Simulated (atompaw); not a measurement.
# How hard is this aluminium PAW (atompaw) potential?

- Element: Al (Z = 13)
- Generator: atompaw 4.2.0.5
- Type: PAW
- Functional: LDA (PW92)
- Relativity: scalar-relativistic
- Frozen core: [Ne]
- Valence charge: 3
- Reference configuration: 3s1 3p0 (charge +2)
- Partial waves: 3s (bound); 3s channel at 1.55 Ry; 3p (bound, empty); 3p channel at 2.4 Ry; 3d channel at 0.45 Ry; 3d channel at 2.35 Ry
- Local potential: bessel scheme, radius 2.30 bohr
- Core correction: smooth core density matched at 1.80 bohr
- Augmentation charge: sinc compensation charge, radius 2.25 bohr; PAW radius 2.50 bohr; waves and projectors: bloechl

The pseudo-atom Hamiltonian at the reference potential is diagonalised in spherical Bessel functions j_l(qr) that vanish at 20 bohr, with q² up to the cutoff. All-electron valence levels (Ry): 3s -1.7588, 3p -1.2779.

**Question.** How do the lowest levels (Ry) of each channel move with the cutoff, and are there ghosts?

**Answer.**

```
cutoff (Ry)     s #1     p #1     p #2     d #1     d #2     f #1     f #2  Σ f·Δε (mRy)
          8  -1.7581  -1.2778  -0.4954  -0.7017  -0.3210  -0.2857  -0.1617           0.7
         10  -1.7587  -1.2779  -0.4954  -0.7056  -0.3228  -0.2857  -0.1617           0.1
         12  -1.7587  -1.2779  -0.4954  -0.7073  -0.3236  -0.2858  -0.1617           0.0
        400  -1.7588  -1.2779  -0.4954  -0.7080  -0.3241  -0.2858  -0.1617           0.0
```

Result: no extra level below or beside the all-electron valence levels (s, p, d, f tested); 10 mRy is reached at 6 Ry and 1 mRy at 8 Ry.

Time and hardware: the atompaw run behind this took 1.3 s of wall time on one thread (processor not recorded).
